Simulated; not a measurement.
Species: the neon ion Ne2+. Configuration: [He] 2s2 2p3 3d1 (not the ground configuration).

Method: Dirac Kohn-Sham, PBE, spin-unpolarised, spherical densities, point nucleus; open shells fill j = l - 1/2 first; computed with a radial shooting solver on a logarithmic mesh with Libxc functionals.

Energy parts (eV):
| part | energy |
|---|---|
| total | -3391.961 |
| kinetic | 3394.628 |
| electron-nucleus | -7753.840 |
| Hartree | 1252.714 |
| exchange-correlation | -285.462 |

Orbitals (lengths in bohr, moments of r in powers of bohr; <r^-3> diverges for s and p1/2; r(max) is where P^2 peaks):
orbital  occ.  eigenvalue (eV)  <r^-3>  r(max)  small-component weight
1s1/2       2        -904.7247       -  0.1026                1.23e-03
2s1/2       2         -93.5401       -  0.6456                1.76e-04
2p1/2       2         -70.8572       -  0.5597                1.61e-04
2p3/2       1         -70.7032   16.34  0.5608                1.60e-04
3d3/2       1         -11.2189  0.1146   2.766                1.70e-05
3d5/2       0         -11.2180  0.1145   2.766                1.70e-05

The highest occupied level is 3d3/2 at -11.219 eV. The density falls to 0.001 e/bohr^3 at r = 4.04 bohr.

Run time: the calculation behind this needed 0.06 s of wall time on one thread of Arm Neoverse V2. The host was shared with other jobs.
